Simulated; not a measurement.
Q: Rf II, configuration [Rn] 5f14 6d1 7s1.5 7d0.5 (fractional occupations, a model configuration). Calculated with a radial shooting solver on a logarithmic mesh with Libxc functionals: Dirac Kohn-Sham, BLYP, spin-unpolarised, spherical densities, point nucleus; open shells are shared between the two j in proportion to 2j + 1.

Spin-orbit splittings of the eigenvalues, e(l+1/2) - e(l-1/2), with zeta = 2 splitting/(2l+1) and mean radii in bohr:

shell  occ.  splitting (eV)  zeta (eV)  <r> j=l-1/2  <r> j=l+1/2
2p        6            7212       4808      0.03659      0.04863
3p        6            1715       1143       0.1129       0.1344
3d       10               ?          ?       0.1151       0.1211
4p        6           473.6      315.8       0.2574       0.2977
4d       10           81.65      32.66       0.2904       0.3016
4f       14           23.20      6.628       0.2827       0.2880
5p        6           127.1      84.71       0.5387       0.6223
5d       10           18.48      7.393       0.6732       0.7008
5f       14           2.986     0.8531       0.9283       0.9581
6p        6           20.61      13.74        1.258        1.530
6d        1           1.164     0.4655        2.299        2.458
6f        0        0.003174  0.0009068        9.490        9.519
7p        0           1.993      1.329        3.628        4.368
7d      0.5          0.1173    0.04692        7.443        7.731

Estimate the 3d splitting.

A: 317.4 eV (zeta = 127.0 eV).

Run time: the run behind this needed 0.38 s of wall time on one thread (processor not recorded).
